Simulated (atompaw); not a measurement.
## Cutoff test, Pt, PAW (atompaw)

| Item | Value |
| --- | --- |
| Element | Pt (Z = 78) |
| Generator | atompaw 4.2.0.5 |
| Type | PAW |
| Functional | PBE |
| Relativity | scalar-relativistic |
| Frozen core | [Xe] |
| Valence charge | 24 |
| Reference configuration | 4f14 5d9 6s0 6p0 (charge +1) |
| Partial waves | 6s (bound, empty): rc 2.65 bohr; 6s channel at 0.25 Ry: rc 2.65 bohr; 6p (bound, empty): rc 2.20 bohr; 6p channel at 0.45 Ry: rc 2.65 bohr; 5d (bound): rc 1.55 bohr; 5d channel at 2.95 Ry: rc 2.65 bohr; 4f (bound): rc 0.90 bohr; 4f channel at -4.55 Ry: rc 0.90 bohr |
| Local potential | bessel scheme, radius 2.50 bohr |
| Core correction | smooth core density matched at 1.60 bohr |
| Augmentation charge | sinc compensation charge, radius 2.00 bohr; PAW radius 2.65 bohr; waves and projectors: custom rrkj vanderbiltortho |

The pseudo-atom Hamiltonian at the reference potential is diagonalised in spherical Bessel functions j_l(qr) that vanish at 20 bohr, with q² up to the cutoff. All-electron valence levels (Ry): 6s -0.9467, 6p -0.4893, 5d -1.0513, 4f -5.7524.

Question: How do the lowest levels (Ry) of each channel move with the cutoff, and are there ghosts?

Answer:

```tsv
cutoff (Ry)	s #1	s #2	p #1	d #1	d #2	f #1	f #2	Σ f·Δε (mRy)
8	-0.9466	-0.2343	-0.4875	-0.1660	-0.0514	-0.0499	0.0468	87799.9
15	-0.9467	-0.2343	-0.4891	-0.2523	-0.0954	-0.0500	0.0466	87022.6
25	-0.9467	-0.2343	-0.4892	-0.9580	-0.1483	-0.0500	0.0465	80671.6
35	-0.9467	-0.2343	-0.4893	-1.0436	-0.1494	-0.0500	0.0464	79900.1
50	-0.9467	-0.2343	-0.4893	-1.0508	-0.1495	-0.0502	0.0456	79833.6
70	-0.9467	-0.2343	-0.4893	-1.0512	-0.1495	-2.1919	-0.0499	49845.4
100	-0.9467	-0.2343	-0.4893	-1.0513	-0.1495	-5.0109	-0.0499	10379.5
140	-0.9467	-0.2343	-0.4893	-1.0513	-0.1495	-5.6959	-0.0499	789.0
180	-0.9467	-0.2343	-0.4893	-1.0513	-0.1495	-5.7479	-0.0499	60.7
260	-0.9467	-0.2343	-0.4893	-1.0513	-0.1495	-5.7516	-0.0499	8.8
400	-0.9467	-0.2343	-0.4893	-1.0513	-0.1495	-5.7523	-0.0499	0.0
```

Result: no extra level below or beside the all-electron valence levels (s, p, d, f tested); 10 mRy is reached at 260 Ry and 1 mRy at over 300 Ry.

Cost: the atompaw run behind this took 16 s (wall time) on one thread (processor not recorded).
